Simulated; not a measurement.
System: ammonia with 1 HF, sum formula NH4F, charge 0, multiplicity 1. SMILES: F.N
Coordinates optimised at B3LYP-D3(BJ)/def2-TZVP:
```xyz
6

N      0.1284     1.0294    -0.6349
H     -0.2045     0.9143    -1.5858
H     -0.3964     1.7863    -0.2109
H      1.1015     1.3113    -0.6779
F     -0.1501    -1.2032     0.7421
H     -0.0485    -0.3888     0.2398
```
Charge 0, spin multiplicity 1.

Property: vertical triplet-singlet gap (E(triplet) - E(singlet); each state is the SCF solution reached for its spin; the molecule has degenerate orbitals, so one determinant may break the symmetry), in kJ/mol. Valence correlation only, unless marked. Open shells are spin-unrestricted. No spin-orbit coupling. Non-relativistic. 

| level | program | vertical triplet-singlet gap (kJ/mol) |
|---|---|---|
| HF/aug-cc-pVQZ | unnamed code | 613.6 |
| HF/def2-QZVPPD | unnamed code | 624.7 |
| B3LYP/def2-TZVPD | unnamed code | 689.0 |
| PBE0/def2-TZVPD | unnamed code | 692.5 |
| B2PLYP/def2-TZVPD | unnamed code | 703.4 |
| CCSD/def2-SVPD | unnamed code | 736.0 |
